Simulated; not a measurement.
Charge is removed step by step from the 7p1/2 level of neutral flerovium, starting from [Rn] 5f14 6d10 7s2 7p(1/2: 2, 3/2: 0). All-electron calculation, Dirac Kohn-Sham, PBE, spin-unpolarised, spherical densities, point nucleus. Program: a radial shooting solver on a logarithmic mesh with Libxc functionals. At the starting occupation the eigenvalue is -4.912 eV. Estimate the energy to remove one whole electron from this level, the eigenvalue at the end, and how far E(n) bends from a straight line.

Answer. Delta-SCF 8.644 eV; final eigenvalue -12.548 eV; the deviation from the straight line is -0.956 eV at 0.5 electron removed, the largest on the grid computed. Slater's transition state (half an electron removed) gives 8.601 eV. Integrating minus the eigenvalue over the occupation (Janak's theorem) gives 8.644 eV. The mean slope of the eigenvalue, de/dn, is 7.64 eV per electron.

Time and hardware: 9 timed runs behind this took 0.23 to 0.26 s of wall time each (median 0.25 s), on one thread (processor not recorded).
